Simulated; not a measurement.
```yaml
crystal:
  periodic: [false, false, false]
  atoms:
    - {symbol: C, position_ang: [-2.130356, 0.406548, -0.189896]}
    - {symbol: O, position_ang: [-0.852204, -0.175968, -0.233083]}
    - {symbol: W, position_ang: [0.932358, 0.303774, 0.030586]}
    - {symbol: N, position_ang: [2.025540, -1.292012, 0.216831]}
    - {symbol: O, position_ang: [1.495030, 1.201976, -1.311662]}
    - {symbol: O, position_ang: [1.058485, 1.241652, 1.454279]}
    - {symbol: H, position_ang: [-2.278208, 1.059125, -1.054799]}
    - {symbol: H, position_ang: [-2.259201, 0.988768, 0.726990]}
    - {symbol: H, position_ang: [-2.876262, -0.390752, -0.214923]}
    - {symbol: H, position_ang: [2.585221, -1.668290, -0.533395]}
    - {symbol: H, position_ang: [2.299589, -1.674800, 1.109081]}
basis:
  gaussian: {orbitals: x2c-TZVPPall, fitting: {mean_field: cc-pVTZ-jkfit}}
total_charge: 1
magnetization: {spin_polarized: true, initial_magnetization: 1}
hamiltonian: {xc: {name: PBE0-DH}}
```

```sh
$ dft run in.yaml --threads 2 --pin off --events-out ev --progress --plain --max-ram 31744MiB --backend cuda --devices 0, --max-vram 18GiB
```

Question: How does the program answer? (An estimate is asked.)

Answer: Computed: The program refused the input.
```
Functional definition: PBE0-DH
Error: <dir> the basis set cc-pVTZ-JKFIT has no functions for W
```
